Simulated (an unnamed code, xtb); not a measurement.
Relative energy of two structures of H3InSi2Sn+

Structure I is a doublet given by its coordinates and structure II is a doublet given by its coordinates. Both are isolated ions in the gas phase, relaxed with B3LYP-D3(BJ)/def2-SVP.

I (Å):

```xyz
7

In   -1.8625   -0.2767   -2.2575
Si   -0.5941    1.0938    1.8995
Si   -0.4503    1.6306   -0.4209
Sn    0.8890    3.5168    0.7377
H     0.1116   -0.1598    2.2787
H    -1.9661    1.2003    2.4646
H     0.1979    2.2038    2.6292
```

Close contacts (Å): In1–Si3 3.00, Si2–Si3 2.39, Si2–Sn4 3.07, Si3–Sn4 2.59, Si2–H5 1.49, Si2–H6 1.49, Si2–H7 1.55, Sn4–H7 2.40.

II (Å):

```xyz
7

In   -2.8755    1.6890   -2.3637
Si   -0.1281    0.3500    0.9583
Si   -0.4832    1.9959   -0.5684
Sn    2.1634    1.4465   -0.6933
H    -0.1673   -1.0660    0.4975
H     0.1179    0.4747    2.4205
H    -0.3930    3.2507    0.2681
```

Close contacts (Å): In1–Si3 3.01, Si2–Si3 2.27, Si2–Sn4 3.03, Si3–Sn4 2.71, Si2–H5 1.49, Si2–H6 1.49, Si3–H7 1.51.

Question: Estimate E(II) − E(I) at the level CCSD(T)/def2-SVP.

Answer: Calculated at CCSD(T)/def2-SVP: E(II) − E(I) = +2.9 kcal/mol, so structure I lies lower.

The same difference at several levels:

```csv
level,geometry,E(II) − E(I) (kcal/mol),departure from the last row (kcal/mol),"job, with rough time for the two"
B3LYP-D3(BJ)/def2-SVP,B3LYP-D3(BJ)/def2-SVP,+3.0,0.0,"optimisation, 10 min"
HF/def2-SVP,B3LYP-D3(BJ)/def2-SVP,+3.6,+0.7,part of the CCSD(T) run
MP2/def2-SVP,B3LYP-D3(BJ)/def2-SVP,+3.7,+0.8,part of the CCSD(T) run
CCSD(T)/def2-SVP,B3LYP-D3(BJ)/def2-SVP,+2.9,,"single point, 96 s"
```

The levels shown agree on the order. The largest departure from CCSD(T)/def2-SVP is that of MP2/def2-SVP, 0.8 kcal/mol. Levels run at GFN2-xTB geometries aren't shown.

With harmonic frequencies from B3LYP-D3(BJ)/def2-SVP (ideal gas, rigid rotor, one conformer each, 298.15 K, 1 atm): on the last row, ΔE + ΔZPE = +2.1 kcal/mol. A mode under 50 cm⁻¹ makes harmonic enthalpies and free energies unreliable, so none is given.

Open shells are spin-unrestricted. The correlated steps freeze 18 core orbitals; the filled d shell of In and Sn is correlated, in a basis made for valence electrons. Atoms past krypton carry core potentials in the def2 sets and no spin–orbit term is included. Programs: unnamed code; the last row on 2 threads of Intel(R) Xeon(R) Platinum 8259CL CPU @ 2.50GHz (Skylake/Cascade Lake) on a shared host.
